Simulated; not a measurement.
Values are calculated unless marked as measured or tabulated.
No+, configuration [Rn] 5f14 7s1 (the NIST ground configuration). Code: a radial shooting solver on a logarithmic mesh with Libxc functionals. Model: scalar-relativistic Kohn-Sham, exchange-only LDA, spin-polarised, spherical densities, finite nucleus; open shells are filled with parallel spins first (spin-orbit coupling, left out, can overturn this in heavy ions); Fermi nuclear charge, rms radius 5.9 fm (estimated from 0.836 A^(1/3) + 0.57 fm).

Normalised radial functions P(r) = r R(r), r in bohr:

```
   r/bohr * 5f down (the largest magnitude, 1.05, reaches the edge; | marks zero)
 0.001276                             *
 0.001757                             *
 0.002419                             *
 0.003332                             *
 0.004588                             *
 0.006268                             *
 0.008632                             *
  0.01189                             *
  0.01637                             *
  0.02254                             *
  0.03105                             *
  0.04241                             |*
  0.05841                             | *
  0.08044                             |    *
   0.1108                             |        *
   0.1525                             |            *
   0.2084                             |             *
    0.287                             |        *
   0.3952                        *    |
   0.5443         *                   |
   0.7496  *                          |
    1.024     *                       |
     1.41             *               |
    1.942                    *        |
    2.674                         *   |
    3.683                           * |
    5.032                             *
    6.929                             *
    9.542                             *
```

5f down: eigenvalue -11.495 eV, 1 radial node at r = 0.356 bohr, <r> = 1.05 bohr, 90 % of the charge inside 1.70 bohr.

The run behind this took 30 s on one thread (processor not recorded).
